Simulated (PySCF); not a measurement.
C3H11NSi2, SMILES C=CN([SiH3])C[SiH3]. Heavy atoms are numbered as in [CH2:1]=[CH:2][N:3]([SiH3:4])[CH2:5][SiH3:6]. Hydrogens are named by the atom that carries them.

The structure is a stationary point at B3LYP-D3(BJ)/def2-SVP. The structure was generated by enumeration, and PubChem lists no compound with its InChIKey, so it may never have been made. One conformer was computed; it need not be the lowest.

Method: PBE/def2-TZVP run with PySCF.

ESP charges are fitted to the potential on shells at 1.4 to 2.0 van der Waals radii. Atomic charges (e), one atom of each kind:

```csv
atom,meta-Löwdin,ESP fit
C1 (CH2),-0.37,-0.63
C2 (CH),-0.03,-0.01
N3,-0.33,-0.09
Si4 (SiH3),0.54,0.14
C5 (CH2),-0.33,-0.23
Si6 (SiH3),0.41,0.20
H on C1,0.12,0.23
H on C2,0.11,0.15
H on Si4,-0.08,-0.02
H on C5,0.12,0.11
H on Si6,-0.07,-0.04
```

Give the Mayer and Wiberg (Löwdin basis) orders of the bonds. (The exact figures need the calculation; the answer reports its results.)


```tsv
bond	Mayer	Wiberg
C1–C2	1.83	2.11
C2–N3	1.13	1.45
N3–Si4	1.10	1.22
N3–C5	0.93	1.26
C5–Si6	1.01	1.17
```
